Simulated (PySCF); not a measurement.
Isomers of C6H9NSi2, mass 151.027 u with the commonest isotopes. Method used: PBE0/pcSseg-1 in PySCF (dipole) on a GFN2-xTB geometry, gas phase. One conformer each, none proved a minimum here; rigid rotors.

Question: Order these by rotational constant A, smallest first.
A. `[CH2:1]=[CH:2][CH2:3][SiH2:4][C:5]#[C:6][SiH2:7][C:8]#[N:9]` with C1–C2–C3–Si4 -108°, C2–C3–Si4–C5 -62°
B. `[CH:1]#[C:2][C:3]1=[CH:4][Si@@H:5]([NH:6][SiH3:7])[CH:8]=[CH:9]1` with C4–Si5–N6–Si7 -83°
C. `[CH:1]#[C:2][SiH2:3][Si@H:4]1[CH2:5][C@H:6]([C:7]#[N:8])[CH2:9]1` with C2–Si3–Si4–C5 -42°, Si3–Si4–C5–C6 96°, Si4–C5–C6–C7 137°, C5–C6–C9–Si4 -16°, Si3–Si4–C9–C6 -96°

Answer: A (1603 MHz), C (2008 MHz), B (2979 MHz).

Question: Order these by rotational constant B, largest first.
A. `[CH:1]#[C:2][SiH2:3][Si@H:4]1[CH2:5][C@H:6]([C:7]#[N:8])[CH2:9]1` with C2–Si3–Si4–C5 -42°, Si3–Si4–C5–C6 96°, Si4–C5–C6–C7 137°, C5–C6–C9–Si4 -16°, Si3–Si4–C9–C6 -96°
B. `[CH2:1]=[CH:2][CH2:3][SiH2:4][C:5]#[C:6][SiH2:7][C:8]#[N:9]` with C1–C2–C3–Si4 -108°, C2–C3–Si4–C5 -62°
C. `[CH:1]#[C:2][C:3]1=[CH:4][Si@@H:5]([NH:6][SiH3:7])[CH:8]=[CH:9]1` with C4–Si5–N6–Si7 -83°

Answer: A (696.3 MHz), C (551.8 MHz), B (506.2 MHz).

Question: Order these by out-of-plane moment Σ m c² = (Ia + Ib − Ic)/2, smallest first.
A. `[CH2:1]=[CH:2][CH2:3][SiH2:4][C:5]#[C:6][SiH2:7][C:8]#[N:9]` with C1–C2–C3–Si4 -108°, C2–C3–Si4–C5 -62°
B. `[CH:1]#[C:2][C:3]1=[CH:4][Si@@H:5]([NH:6][SiH3:7])[CH:8]=[CH:9]1` with C4–Si5–N6–Si7 -83°
C. `[CH:1]#[C:2][SiH2:3][Si@H:4]1[CH2:5][C@H:6]([C:7]#[N:8])[CH2:9]1` with C2–Si3–Si4–C5 -42°, Si3–Si4–C5–C6 96°, Si4–C5–C6–C7 137°, C5–C6–C9–Si4 -16°, Si3–Si4–C9–C6 -96°

Answer: B (26.91 u·Å²), A (27.39 u·Å²), C (49.65 u·Å²).

| SMILES | point group | Ia (u·Å²) | Ib (u·Å²) | Ic (u·Å²) | κ | μa (D) | μb (D) | μc (D) |
| --- | --- | --- | --- | --- | --- | --- | --- | --- |
| C#C[SiH2][Si@H]1C[C@H](C#N)C1 | Cs | 251.65 | 725.82 | 878.17 | -0.83 | 4.07 | 0.70 | 0.00 |
| C#CC1=C[Si@@H](N[SiH3])C=C1 | C1 | 169.62 | 915.91 | 1031.70 | -0.95 | 0.26 | 0.09 | 0.83 |
| C=CC[SiH2]C#C[SiH2]C#N | C1 | 315.33 | 998.34 | 1258.90 | -0.83 | 1.20 | 3.40 | 0.17 |

Timing: 3 timed runs behind this (PBE0/pcSseg-1 NMR shielding; inputs of 18 atoms) took 28 s to 1.7 min of wall time each, on one thread of Arm Neoverse N1 (where recorded). Some hosts were shared, so the times are rough.
